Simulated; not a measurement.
CH8GeSSi can be A, `CS[SiH2][GeH3]`, or B, `S[SiH2][CH2][GeH3]`.

Calculated with an electronic-structure code (gas phase, PBE0-D4/def2-TZVP geometries, no zero-point term in ΔE). CCSD(T)/CBS adds triple-zeta CCSD(T) − MP2 to the extrapolated MP2 energy (def2 sets, frozen cores). DFT in def2-TZVPP. B3LYP here is the variant with VWN-RPA as its local correlation; programs differ in this. For Ge outer-core shells are correlated without core-valence functions, which leaves a few kJ/mol of doubt a bond. Scalar relativity is left out up to krypton. Each species was taken in one conformer, which may not be the lowest.

Which isomer does CCSD(T)/CBS put lower? Give the gap. (Best estimate.)

The program gave: B, by 33.6 kJ/mol.

Give E(B) − E(A) in kJ/mol with MP2/def2-TZVPP, HF/def2-TZVPP, PBE0-D4, B3LYP-D4, CCSD(T)/def2-SVP, CCSD/def2-TZVPP, r2SCAN-D4. (Estimate.)

Computed: MP2/def2-TZVPP -41.4, HF/def2-TZVPP -34.4, PBE0-D4 -22.8, B3LYP-D4 -24.6, CCSD(T)/def2-SVP -34.9, CCSD/def2-TZVPP -37.2, r2SCAN-D4 -26.1. None reverses the order clearly.

Does the order hold for the free energy at 298.15 K (harmonic terms from PBE0-D4)? (Estimate.)

The program gave: Yes: G(B) − G(A) = -37.6 kJ/mol, for one conformer each. Modes under 60 cm⁻¹, often nearly free rotors, make the harmonic entropy too high.

Largest T1 diagnostic: 0.012.

Leaving LDA and LC-ωPBE aside and taking each functional with its dispersion term where it has one, the values, not all of them listed here, spread over 17.6 kJ/mol, from ωB97M-V to revPBE-D4. LDA lies −6.1 kJ/mol from PBE without D4. From BLYP to BHLYP (50 % exact exchange), in def2-TZVPP and without D4, E(B) − E(A) moves by −11.3 kJ/mol.

Wall times of runs on species here (12 atoms): revPBE-D4/def2-TZVPP single point (2 runs), 1.4 to 1.6 s each; r2SCAN-D4/def2-TZVPP single point (2 runs), 2.9 to 3.3 s each; B97M-V/def2-TZVPP single point (2 runs), 4.8 to 5.5 s each; PBE0-D4/def2-TZVP vibrational analysis (2 runs), 1.7 to 2.8 min each. They ran on 4 threads of Intel Xeon 6975P-C or Intel Xeon Platinum 8581C. The hosts were shared with other jobs. The program was a development build.
